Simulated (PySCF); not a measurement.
Job file and geometry (Å, from GFN2-xTB) of an NMR shielding run on `[GaH]([C](=C)OC(C)C)[O][SiH3]`, C5H13GaO2Si, PySCF 2.14.0, density-fitted response routines, GIAO PBE0/pcSseg-1 NMR shielding, non-relativistic, gas phase; density fitting, a coarse starting grid and PySCF grid level 2 are the driver's defaults:

```
$ OMP_NUM_THREADS=1 python probes_run.py task.json out

{"job": {"kind": "nmr", "xc": "PBE0", "basis": "pcSseg-1"}, "charge": 0, "multiplicity": 1}
C     -0.012721    -1.097205    -1.890889
C      0.186445    -0.262350    -0.885312
O     -0.702471     0.479677    -0.162386
C     -2.105536     0.390841    -0.423970
C     -2.735634     1.657114     0.140920
C     -2.683654    -0.863542     0.226653
Ga     1.712857     0.450062     0.192675
O      3.407891     0.033267     0.038611
Si     4.959965    -0.424580    -0.147579
H     -0.978085    -1.336670    -2.312948
H      0.842537    -1.577899    -2.339479
H     -2.254907     0.355604    -1.512108
H     -2.302542     2.533744    -0.334074
H     -3.807932     1.651885    -0.031799
H     -2.545629     1.714881     1.209820
H     -3.746097    -0.939551     0.012118
H     -2.183122    -1.753695    -0.147016
H     -2.541193    -0.814256     1.303842
H      1.360706     1.462617     1.317244
H      5.314534    -0.207505    -1.552997
H      5.765251     0.409914     0.747049
H      5.038927    -1.842967     0.213585
```

Question: What does the program print?

Answer: 
```
coarse grid: 82224 points
cycle   1  E = -2561.8826615906  dE =  3.934e-01  |g| = 1.377e+00  |ddm| = 4.300e+00
cycle   2  E = -2561.2886121042  dE =  5.940e-01  |g| = 2.222e+00  |ddm| = 2.207e+00
cycle   3  E = -2562.1006987073  dE = -8.121e-01  |g| = 4.161e-01  |ddm| = 1.703e+00
cycle   4  E = -2562.1321564404  dE = -3.146e-02  |g| = 1.032e-01  |ddm| = 3.269e-01
cycle   5  E = -2562.1333367449  dE = -1.180e-03  |g| = 3.183e-02  |ddm| = 8.045e-02
cycle   6  E = -2562.1334919780  dE = -1.552e-04  |g| = 1.297e-02  |ddm| = 2.915e-02
cycle   7  E = -2562.1335260743  dE = -3.410e-05  |g| = 4.035e-03  |ddm| = 1.318e-02
cycle   8  E = -2562.1335293918  dE = -3.318e-06  |g| = 8.285e-04  |ddm| = 3.682e-03
final grid: 173512 points
cycle   9  E = -2562.1335835297  dE =  1.243e-08  |g| = 1.022e-03  |ddm| = 2.229e-03
cycle  10  E = -2562.1335832342  dE =  2.955e-07  |g| = 1.510e-03  |ddm| = 1.944e-03
cycle  11  E = -2562.1335837576  dE = -5.234e-07  |g| = 2.760e-04  |ddm| = 1.297e-03
cycle  12  E = -2562.1335837750  dE = -1.745e-08  |g| = 2.523e-05  |ddm| = 2.120e-04
cycle  13  E = -2562.1335837751  dE = -1.164e-10  |g| = 8.259e-06  |ddm| = 2.117e-05
converged SCF energy = -2562.1335837751

GIAO shielding tensors (ppm)
atom      isotropic    diamagn.    paramagn.     s11        s22        s33       span
  0 C       93.301     259.208    -165.908     -3.555    113.296    170.161    173.716
  1 C       13.380     259.692    -246.312    -87.543     25.020    102.664    190.207
  2 O      142.072     407.678    -265.606     57.236    123.002    245.979    188.743
  3 C      116.072     241.891    -125.819     81.161    110.498    156.556     75.395
  4 C      162.284     247.043     -84.759    144.909    155.267    186.675     41.766
  5 C      166.069     249.587     -83.518    145.994    164.749    187.463     41.470
  6 Ga    1421.720    2642.623   -1220.902   1318.559   1335.999   1610.602    292.043
  7 O      259.841     407.175    -147.334    187.226    217.083    375.213    187.987
  8 Si     389.737     880.832    -491.094    347.355    352.158    469.699    122.344
  9 H       26.974      33.222      -6.248     24.324     24.898     31.699      7.375
 10 H       26.949      32.302      -5.353     24.182     26.453     30.212      6.030
 11 H       27.450      32.555      -5.105     24.743     27.918     29.689      4.946
 12 H       30.205      30.258      -0.053     26.120     28.020     36.475     10.355
 13 H       30.668      28.397       2.270     26.342     28.380     37.282     10.940
 14 H       30.274      30.806      -0.532     27.318     28.700     34.805      7.487
 15 H       30.917      29.555       1.362     26.930     28.145     37.676     10.746
 16 H       29.634      32.360      -2.726     24.161     30.175     34.566     10.405
 17 H       30.857      31.872      -1.016     27.890     28.888     35.792      7.902
 18 H       26.086      30.585      -4.498     19.337     22.667     36.255     16.918
 19 H       26.313      28.877      -2.563     22.729     24.774     31.437      8.709
 20 H       26.273      28.076      -1.803     22.666     24.641     31.512      8.845
 21 H       26.322      29.384      -3.062     22.755     24.772     31.439      8.684
```

Relativistic effects, spin–orbit coupling among them, are left out; they matter for Ga and for the light atoms bonded to it.

Size and cost of the density-fitted run: 249 basis functions, 2.1 min wall time on 1 thread of an Arm Neoverse N1, shared host; peak memory 1.1 GiB.
